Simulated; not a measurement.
Reactions of CH4BF2Sb, SMILES `C[BH][Sb]([F])[F]`.

Isolated molecules relaxed with PBE0-D4/def2-TZVP; ΔE leaves out vibrations. CBS: MP2 limit from def2 TZ/QZ plus the TZ coupled-cluster correction, frozen cores. This one scheme is used for every species. Elements past krypton have def2 core potentials. For Sb, Se outer-core shells are correlated without core-valence functions, which leaves a few kJ/mol of doubt a bond. Scalar relativity is left out up to krypton. Each species was taken in one conformer, which may not be the lowest.

Order these by ΔE at CCSD(T)/CBS, lowest first. (An estimate is asked.)
A. `C[BH][Sb]([F])[F]` + HCl → `[F][Sb]([F])[Cl]` + `BC`
B. `C[BH][Sb]([F])[F]` + `NC=[Se]` → `CBNC=[Se]` + `[F][SbH][F]`
C. `C[BH][Sb]([F])[F]` + H–F → `CBF` + `[F][SbH][F]`
D. `C[BH][Sb]([F])[F]` + `N[SiH3]` → `CB[SiH2]N` + `[F][SbH][F]`
E. `C[BH][Sb]([F])[F]` + SiH₄ → `[F][Sb]([F])[SiH3]` + `BC`
F. `C[BH][Sb]([F])[F]` + H–F → `[F][Sb]([F])[F]` + `BC`

C (-149.2 kJ/mol), B (-123.2 kJ/mol), A (-107.4 kJ/mol), F (-96.1 kJ/mol), E (-19.2 kJ/mol), D (+22.6 kJ/mol).

Largest T1 diagnostic: 0.017, for `CBNC=[Se]`.

Wall times of runs on species here (2 to 12 atoms): PBE0-D4/def2-TZVP relaxation (14 runs), 0.65 s to 2.5 min each; PBE0-D4/def2-TZVP vibrational analysis (14 runs), 1.2 s to 7.5 min each. They ran on 2 to 4 threads of various AMD EPYC, Arm Neoverse and Intel Xeon processors (where recorded). Some hosts were shared, so the times are rough. The program was a development build.
